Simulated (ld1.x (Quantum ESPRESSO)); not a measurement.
Pseudopotential generation for francium (Fr): PAW, PW91, scalar-relativistic.

ld1.x (Quantum ESPRESSO) 7.5 was run on this input:

```
&input
   title='Fr', zed=87., rel=1, dft='PW91', iswitch=3,
   config='[Rn] 6d0 7s0.75 7p0',
   nld=3, rlderiv=4.85, eminld=-4.0, emaxld=5.0, deld=0.02
 /
 &inputp
   pseudotype=3, lpaw=.true., tm=.true., lloc=-1, rcloc=2.35,
   nlcc=.true., new_core_ps=.true., rcore=2.10,
   which_augfun='BESSEL', rmatch_augfun=1.80,
   file_pseudopw='Fr.UPF', file_wfcaegen='ae.wfc', file_wfcncgen='nc.wfc', file_beta='beta', file_chi='chi', file_wfcusgen='us.wfc'
 /
6
6S  1  0   2.00   0.00  2.25  3.05  0.0
7S  2  0   0.75   0.00  2.25  3.05  0.0
6P  2  1   6.00   0.00  3.05  3.35  0.0
7P  3  1   0.00   0.00  3.05  3.35  0.0
6D  3  2   0.00   0.00  3.20  4.45  0.0
6D  3  2   0.00   0.85  3.20  4.45  0.0
 &test
   configts(1)='6s2 6p6 6d0 7s0.75 7p0'
 /
```

Command:

```bash
ld1.x < Fr.in > Fr.out
```

Resulting log (shortened: banner, matrices, multipoles, cross overlaps and the repeated all-electron block are left out):

```
Program LD1 v.7.5
     --------------------------- All-electron run ----------------------------

     Fr
     scalar relativistic calculation

     atomic number is 87.00
     dft =PW91   lsd =0 sic =0 latt =0  beta=0.20 tr2=1.0E-14
     Exchange-correlation= PW91
                           (   1   4   2   2   0   0   0)
     mesh =1287 r(mesh) = 100.39294 a.u. xmin = -7.00 dx = 0.01250
     1 Ry =  13.60569312 eV, c = 137.03599908

     n l     nl                  e(Ry)          e(Ha)          e(eV)
     1 0     1S 1( 2.00)     -7454.8980     -3727.4490   -101429.0540
     2 0     2S 1( 2.00)     -1363.8481      -681.9241    -18556.0988
     2 1     2P 1( 6.00)     -1152.3539      -576.1770    -15678.5739
     3 0     3S 1( 2.00)      -336.4856      -168.2428     -4578.1197
     3 1     3P 1( 6.00)      -276.9110      -138.4555     -3767.5664
     4 0     4S 1( 2.00)       -81.4733       -40.7366     -1108.5006
     4 1     4P 1( 6.00)       -61.9836       -30.9918      -843.3296
     3 2     3D 1(10.00)      -220.8917      -110.4459     -3005.3852
     5 0     5S 1( 2.00)       -16.3957        -8.1978      -223.0744
     5 1     5P 1( 6.00)       -10.6423        -5.3211      -144.7953
     4 2     4D 1(10.00)       -40.9138       -20.4569      -556.6610
     6 0     6S 1( 2.00)        -2.1846        -1.0923       -29.7236
     5 2     5D 1(10.00)        -4.3261        -2.1631       -58.8601
     4 3     4F 1(14.00)       -18.0424        -9.0212      -245.4790
     6 1     6P 1( 6.00)        -0.9880        -0.4940       -13.4424
     6 2     6D 1( 0.00)        -0.0778        -0.0389        -1.0584
     7 0     7S 1( 0.75)        -0.2244        -0.1122        -3.0525
     7 1     7P 1( 0.00)        -0.0950        -0.0475        -1.2925

     final scf error:  5.6E-15 reached in  40 iterations

     Etot =  -48521.316476 Ry,  -24260.658238 Ha, -660166.141901 eV

     Ekin =   55912.133955 Ry,   27956.066978 Ha,  760723.336445 eV
     Encl = -121917.779432 Ry,  -60958.889716 Ha,-1658775.893184 eV
     Eh   =   18344.171394 Ry,    9172.085697 Ha,  249585.166578 eV
     Exc  =    -859.842393 Ry,    -429.921197 Ha,  -11698.751740 eV

     normalization and overlap integrals

     s(1S/1S) =  1.000000  <r> =   0.0148  <r2> =    0.0003  r(max) =   0.0090
     s(2S/2S) =  1.000000  <r> =   0.0622  <r2> =    0.0046  r(max) =   0.0528
     s(2P/2P) =  1.000000  <r> =   0.0572  <r2> =    0.0040  r(max) =   0.0443
     s(3S/3S) =  1.000000  <r> =   0.1604  <r2> =    0.0295  r(max) =   0.1491
     s(3P/3P) =  1.000000  <r> =   0.1635  <r2> =    0.0310  r(max) =   0.1491
     s(4S/4S) =  1.000000  <r> =   0.3501  <r2> =    0.1382  r(max) =   0.3317
     s(4P/4P) =  1.000000  <r> =   0.3751  <r2> =    0.1597  r(max) =   0.3531
     s(3D/3D) =  1.000000  <r> =   0.1484  <r2> =    0.0257  r(max) =   0.1220
     s(5S/5S) =  1.000000  <r> =   0.7495  <r2> =    0.6281  r(max) =   0.7023
     s(5P/5P) =  1.000000  <r> =   0.8474  <r2> =    0.8068  r(max) =   0.7859
     s(4D/4D) =  1.000000  <r> =   0.3914  <r2> =    0.1764  r(max) =   0.3576
     s(6S/6S) =  1.000000  <r> =   1.7610  <r2> =    3.4782  r(max) =   1.5826
     s(5D/5D) =  1.000000  <r> =   1.0342  <r2> =    1.2215  r(max) =   0.9018
     s(4F/4F) =  1.000000  <r> =   0.3971  <r2> =    0.1863  r(max) =   0.3156
     s(6P/6P) =  1.000000  <r> =   2.2541  <r2> =    5.7670  r(max) =   1.9330
     s(6D/6D) =  1.000000  <r> =   5.8700  <r2> =   42.7372  r(max) =   3.8443
     s(7S/7S) =  1.000000  <r> =   5.2863  <r2> =   31.8344  r(max) =   4.4664
     s(7P/7P) =  1.000000  <r> =   7.9433  <r2> =   71.2344  r(max) =   6.7470

     ------------------------ End of All-electron run ------------------------

     --------------------- Generating PAW atomic setup --------------------

      Generating local potential from pseudized AE potential:
      Matching radius rcloc =   2.3500

      Local pseudo, rcloc= 2.361 Estimated cut-off energy=     4.46 Ry

      Computing core charge for nlcc:

       r > 2.11 : true rho core
      Core charge pseudized with two Bessel functions
      Integrated core pseudo-charge :   5.33
      Wfc-us  6S rcutus= 3.032  Estimated cut-off energy=     6.13 Ry
      Wfc-us  7S rcutus= 3.032  Estimated cut-off energy=    12.43 Ry
      Wfc-us  6P rcutus= 3.350  Estimated cut-off energy=     7.52 Ry
      Wfc-us  7P rcutus= 3.350  Estimated cut-off energy=    13.61 Ry
      Wfc-us  6D rcutus= 4.411  Estimated cut-off energy=     5.74 Ry
      Wfc-us  6D rcutus= 4.411  Estimated cut-off energy=    10.87 Ry

     Required augmentation: BESSEL   radius:    1.800000
     Suggested rho cutoff for augmentation:  30.11 Ry

     Estimated PAW energy = -889.508182 Ryd

     ------------------- End of pseudopotential generation -------------------

     Computing logarithmic derivative in   4.84458
     Message from routine run_pseudo:
     Warning: convergence not achieved
     Computing logarithmic derivative in   4.84458
     Computing the partial wave expansion
     R is outside the sphere for l=    0 j= 0.00
     R is outside the sphere for l=    0 j= 0.00
     R is outside the sphere for l=    1 j= 0.00
     R is outside the sphere for l=    1 j= 0.00
     R is outside the sphere for l=    2 j= 0.00
     R is outside the sphere for l=    2 j= 0.00

     ---------------------- Testing the pseudopotential ----------------------

     Fr
     scalar relativistic calculation

     atomic number is 87.00   valence charge is  9.00
     dft = SLA  PW   GGX  GGC   lsd =0 sic =0 latt =0  beta=0.20 tr2=1.0E-14
     mesh =1287 r(mesh) = 100.39294 xmin = -7.00 dx = 0.01250

     n l     nl             e AE (Ry)        e PS (Ry)    De AE-PS (Ry)
     1 0     6S   1( 2.00)       -2.18465       -2.18464       -0.00001
     2 1     6P   1( 6.00)       -0.98800       -0.98799       -0.00001
     3 2     6D   1( 0.00)       -0.07779       -0.07779       -0.00000
     2 0     7S   1( 0.75)       -0.22436       -0.22436       -0.00000
     3 1     7P   1( 0.00)       -0.09500       -0.09500       -0.00000

     eps = 5.3E-13  iter =201

     Etot =  -48521.316476 Ry,  -24260.658238 Ha, -660166.141901 eV
     Etotps =  -889.508181 Ry,    -444.754090 Ha,  -12102.375340 eV

     Ekin =      85.796916 Ry,      42.898458 Ha,    1167.326508 eV
     Encl =    -145.226783 Ry,     -72.613392 Ha,   -1975.911046 eV
     Ehrt =      29.764104 Ry,      14.882052 Ha,     404.961262 eV
     Ecxc =    -859.842417 Ry,    -429.921209 Ha,  -11698.752065 eV
     (Ecc =      -5.893597 Ry,      -2.946798 Ha,     -80.186471 eV)

     ---------------------- End of pseudopotential test ----------------------
```

The ghost test of this file was not conclusive. Its overlap operator is not positive definite in a basis up to 400 Ry (lowest eigenvalue p -0.05, d -0.27), so the file is unfit for use: the generalised eigenproblem breaks down once the basis is large enough, and its test numbers describe a broken file.

Generation and configuration tests took about 4.3 s on one core of a shared server CPU.

Transferability test of the new file with ld1.x, input:

```
&input
   title='Fr', zed=87., rel=1, dft='PW91', iswitch=2,
   config='[Rn] 6d0 7s0.75 7p0'
 /
 &test
   file_pseudo='Fr.UPF', nconf=8,
   configts(1)='6s2 6p6 6d0 7s0.75 7p0',
   configts(2)='6s2 6p6 6d0 7s1 7p0',
   configts(3)='6s2 6p6 6d0 7s0 7p0',
   configts(4)='6s2 6p6 6d0 7s0.5 7p0',
   configts(5)='6s2 6p5 6d0 7s1 7p0',
   configts(6)='6s2 6p6 6d0 7s0 7p1',
   configts(7)='6s2 6p6 6d1 7s0 7p0',
   configts(8)='6s1 6p6 6d0 7s1 7p0'
 /
```

```bash
ld1.x < Fr.test.in > Fr.test.out
```

Pseudopotential blocks of its output, shortened (energy terms left out; the distinct warnings before each block abridged to one line each):

```
     ---------------------- Testing the pseudopotential ----------------------

     n l     nl             e AE (Ry)        e PS (Ry)    De AE-PS (Ry)
     1 0     6S   1( 2.00)       -2.18465       -2.18464       -0.00001
     2 1     6P   1( 6.00)       -0.98800       -0.98799       -0.00001
     3 2     6D   1( 0.00)       -0.07779       -0.07779       -0.00000
     2 0     7S   1( 0.75)       -0.22436       -0.22436       -0.00000
     3 1     7P   1( 0.00)       -0.09500       -0.09500       -0.00000

     eps = 6.9E-15  iter = 40

     Etot =  -48521.316477 Ry,  -24260.658238 Ha, -660166.141908 eV
     Etotps =  -889.508181 Ry,    -444.754090 Ha,  -12102.375340 eV

     ---------------------- End of pseudopotential test ----------------------

          Warning: convergence not achieved
     ---------------------- Testing the pseudopotential ----------------------

     n l     nl             e AE (Ry)        e PS (Ry)    De AE-PS (Ry)
     1 0     6S   1( 2.00)       -2.09662       -2.09666        0.00004
     2 1     6P   1( 6.00)       -0.90079       -0.90081        0.00001
     3 2     6D   1( 0.00)       -0.01767       -0.01767        0.00000
     2 0     7S   1( 1.00)       -0.15997       -0.15997       -0.00000
     3 1     7P   1( 0.00)       -0.04611       -0.04610       -0.00000

     eps = 2.2E-11  iter =201

     Etot =  -48521.364429 Ry,  -24260.682214 Ha, -660166.794325 eV
     Etotps =  -889.556136 Ry,    -444.778068 Ha,  -12103.027796 eV
     dEtot_ae =      -0.047952 Ry
     dEtot_ps =      -0.047955 Ry,   Delta E=       0.000003 Ry

     ---------------------- End of pseudopotential test ----------------------

          ---------------------- Testing the pseudopotential ----------------------

     n l     nl             e AE (Ry)        e PS (Ry)    De AE-PS (Ry)
     1 0     6S   1( 2.00)       -2.48593       -2.48565       -0.00028
     2 1     6P   1( 6.00)       -1.28417       -1.28404       -0.00013
     3 2     6D   1( 0.00)       -0.30514       -0.30521        0.00007
     2 0     7S   1( 0.00)       -0.44631       -0.44628       -0.00002
     3 1     7P   1( 0.00)       -0.24942       -0.24944        0.00002

     eps = 9.2E-15  iter = 99

     Etot =  -48521.065634 Ry,  -24260.532817 Ha, -660162.729019 eV
     Etotps =  -889.257323 Ry,    -444.628662 Ha,  -12098.962247 eV
     dEtot_ae =       0.250843 Ry
     dEtot_ps =       0.250858 Ry,   Delta E=      -0.000015 Ry

     ---------------------- End of pseudopotential test ----------------------

          Warning: convergence not achieved
     ---------------------- Testing the pseudopotential ----------------------

     n l     nl             e AE (Ry)        e PS (Ry)    De AE-PS (Ry)
     1 0     6S   1( 2.00)       -2.27934       -2.27925       -0.00008
     2 1     6P   1( 6.00)       -1.08145       -1.08141       -0.00004
     3 2     6D   1( 0.00)       -0.14694       -0.14695        0.00000
     2 0     7S   1( 0.50)       -0.29345       -0.29345       -0.00001
     3 1     7P   1( 0.00)       -0.14886       -0.14886        0.00000

     eps = 2.7E-12  iter =201

     Etot =  -48521.251874 Ry,  -24260.625937 Ha, -660165.262936 eV
     Etotps =  -889.443575 Ry,    -444.721788 Ha,  -12101.496337 eV
     dEtot_ae =       0.064603 Ry
     dEtot_ps =       0.064605 Ry,   Delta E=      -0.000002 Ry

     ---------------------- End of pseudopotential test ----------------------
```

The test run then stopped with an error in new_paw_hamiltonian: “negative rho”.
